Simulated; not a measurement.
`F/C(Br)=C\[SiH3]`. Total charge 0; spin multiplicity 1.

Z-matrix (Å, degrees):
```
Si
C 1 1.865
H 1 1.485 2 110.8
H 1 1.484 2 107.7 3 -119.5
H 1 1.485 2 110.8 3 120.9
C 2 1.321 1 122.4 3 -62.2
H 2 1.083 1 120.8 3 117.8
Br 6 1.875 2 126.3 1 -180.0
F 6 1.326 2 122.5 1 0.0
```

(1) What are the harmonic wavenumbers in cm⁻¹ at PBE0-D4/def2-TZVP (finite differences of forces, unscaled)? (Best estimate.)

## Answers

(1) Computed: 39i, 129, 132, 266, 357, 554, 591, 668, 755, 810, 815, 925, 941, 948, 1053, 1262, 1692, 2233, 2235, 2243, 3222.

Wall-clock time of a run on this molecule: PBE0-D4/def2-TZVP vibrational analysis, 2.6 min. It ran on 4 threads (processor not recorded). Development build of the program.
